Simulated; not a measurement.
A set of 12 reactions (redistribution), with CCSD(T)/CBS values in kJ/mol:

```csv
reaction,ΔE
`C[N](C)[SnH2][OH]` + `C[SiH](F)BS` → `C[N](C)[SnH]([OH])[F]` + `C[SiH2]BS`,59.2
`F[Si@H]1C[C@@H]1Cl` + `CBCO` → `C[Si@H]1C[C@H]1Cl` + `OCBF`,-22.6
`CC[O][Ti]([F])([F])[F]` + `[Cl][InH][I]` → `[F][Ti]([F])([F])[I]` + `CC[O][InH][Cl]`,127.3
`[OH][Sn]([OH])([OH])[OH]` + `C[BH][AlH2]` → `[CH3][Sn]([OH])([OH])[OH]` + `O[BH][AlH2]`,-107.4
`CO[Si]C` + `CSBS` → `C[Si]SC` + `COBS`,-32.2
`[SiH3]B1CN1` + `FB[SiH2][SiH3]` → `[SiH3]B[SiH2][SiH3]` + `FB1CN1`,34.8
`C[SiH2][Al]1[CH2][SiH2]1` + `[F][GaH][Cl]` → `[CH2]1[AlH][SiH2]1` + `C[SiH2][Ga]([F])[Cl]`,-19.2
`N[SiH]([AlH2])[SiH3]` + `C[SiH](F)F` → `F[SiH](F)[SiH3]` + `C[SiH](N)[AlH2]`,28.9
`[CH3][GeH]([NH2])[CH]=O` + `[NH]=[Nb]([NH2])([Cl])[Cl]` → `[CH3][GeH]([Cl])[CH]=O` + `[NH]=[Nb]([NH2])([NH2])[Cl]`,8.0
`[Cl][InH][Cl]` + `[CH3][InH][C]#N` → `[Cl][InH2]` + `[CH3][In]([Cl])[C]#N`,-4.6
`N[BH][SnH]([F])[Cl]` + `CC[Se][SiH3]` → `NB[Se][SiH3]` + `C[CH2][SnH]([F])[Cl]`,-77.2
`CB(S)CF` + `C[O][Zn][NH2]` → `COB(C)S` + `[NH2][Zn][CH2]F`,-64.6
```

Program: an electronic-structure code. Geometries: PBE0-D4/def2-TZVP. ΔE: electronic, gas phase. CBS: MP2 limit from def2 TZ/QZ plus the TZ coupled-cluster correction, frozen cores. This one scheme is used for every species. DFT in def2-TZVPP. B3LYP here is the variant with VWN-RPA as its local correlation; programs differ in this. def2 core potentials past Kr. For Ga, Ge, I, In, Nb, Se, Sn, Ti outer-core shells are correlated without core-valence functions, which leaves a few kJ/mol of doubt a bond. Scalar relativity is left out up to krypton. Each species was taken in one conformer, which may not be the lowest.

Task: Give the mean, mean absolute and largest difference (level minus CCSD(T)/CBS, kJ/mol) for: PBE0-D4, B3LYP-D4, ωB97X-V, ωB97M-V, B2PLYP, PBE, PBE0, HF/def2-TZVPP, MP2/def2-TZVPP, SCS-MP2/def2-TZVPP, CCSD(T)/def2-TZVPP, SCS-MP2/def2-QZVPP, HF/CBS(def2), CCSD/CBS(def2). (Estimate.)

Result: the program gave:
```json
{"level": "PBE0-D4", "mean": "-0.8", "mean absolute": "2.7", "largest": "-4.6"}
{"level": "B3LYP-D4", "mean": "-1.0", "mean absolute": "2.6", "largest": "7.0"}
{"level": "ωB97X-V", "mean": "0.6", "mean absolute": "2.0", "largest": "-4.3"}
{"level": "ωB97M-V", "mean": "-0.5", "mean absolute": "2.6", "largest": "-5.8"}
{"level": "B2PLYP", "mean": "0.2", "mean absolute": "1.5", "largest": "4.9"}
{"level": "PBE", "mean": "-1.5", "mean absolute": "3.8", "largest": "9.1"}
{"level": "PBE0", "mean": "-0.1", "mean absolute": "2.6", "largest": "-5.2"}
{"level": "HF/def2-TZVPP", "mean": "4.6", "mean absolute": "6.3", "largest": "35.0"}
{"level": "MP2/def2-TZVPP", "mean": "0.2", "mean absolute": "3.5", "largest": "8.4"}
{"level": "SCS-MP2/def2-TZVPP", "mean": "1.3", "mean absolute": "2.5", "largest": "6.2"}
{"level": "CCSD(T)/def2-TZVPP", "mean": "0.4", "mean absolute": "2.2", "largest": "5.1"}
{"level": "SCS-MP2/def2-QZVPP", "mean": "1.1", "mean absolute": "1.8", "largest": "5.7"}
{"level": "HF/CBS(def2)", "mean": "4.8", "mean absolute": "6.5", "largest": "32.6"}
{"level": "CCSD/CBS(def2)", "mean": "1.2", "mean absolute": "1.9", "largest": "10.2"}
```

The largest T1 diagnostic in the set is 0.023, for `[F][Ti]([F])([F])[I]` (customary mark 0.02).

CCSD(T)/CBS is a level of theory with its own doubt, and the functionals carry their triple-zeta basis error, so these figures describe this set and don't rank the functionals.

Wall-clock times of runs on species here (4 to 14 atoms): PBE0-D4/def2-TZVPP single point (48 runs), 0.7 to 12 s each on 2 to 4 threads, plus one NVIDIA H100 GPU for 3 of the runs; wB97X-V/def2-TZVPP single point (48 runs), 1.9 to 23 s each on 2 to 4 threads, plus one NVIDIA H100 GPU for 3 of the runs; wB97M-V/def2-TZVPP single point (48 runs), 2.5 to 34 s each on 2 to 4 threads, plus one NVIDIA H100 GPU for 3 of the runs; MP2/def2-QZVPP single point (41 runs), 3.3 to 72 s each on 2 to 4 threads, plus one NVIDIA H100 GPU for 5 of the runs; PBE0-D4/def2-TZVP relaxation (48 runs), 4 s to 5.6 min each on 2 to 4 threads, plus one NVIDIA H100 GPU for 7 of the runs; PBE0-D4/def2-TZVP vibrational analysis (33 runs), 5.5 s to 6.7 min each on 2 to 4 threads, plus one NVIDIA H100 GPU for 3 of the runs. They ran on various AMD EPYC, Arm Neoverse and Intel Xeon processors (where recorded). Some hosts and some GPUs were shared, and the program was a development build.
